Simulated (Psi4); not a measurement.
CHN, charge -1, doublet, at a GFN2-xTB geometry (a state made from the parent by changing its charge; the spin is typed, not shown lowest) (a gas-phase anion, which may not be bound at this level).

Input for Psi4:
```
memory 2 GB

molecule {
-1 2
C    -0.47037547    0.30848606   -0.07955998
N     0.62066022   -0.22242958    0.06955599
H    -1.52236873   -0.29390926   -0.00953208
}

set {
  basis aug-cc-pvdz
  reference uhf
}

energy('scf')
print_variables()
```

Task: Estimate the <S^2> that HF/aug-cc-pVDZ (Psi4) returns for this input.

Result: 0.820

Task: Estimate the total energy that HF/aug-cc-pVDZ returns for this input.

Result: -92.8226 Eh

Task: What is the computed number of basis functions (HF/aug-cc-pVDZ)?

Result: 55

A gas-phase anion may not be bound at this level; its values then depend on the basis.

These values belong to the state on which the SCF converged, which isn't shown to be the lowest.
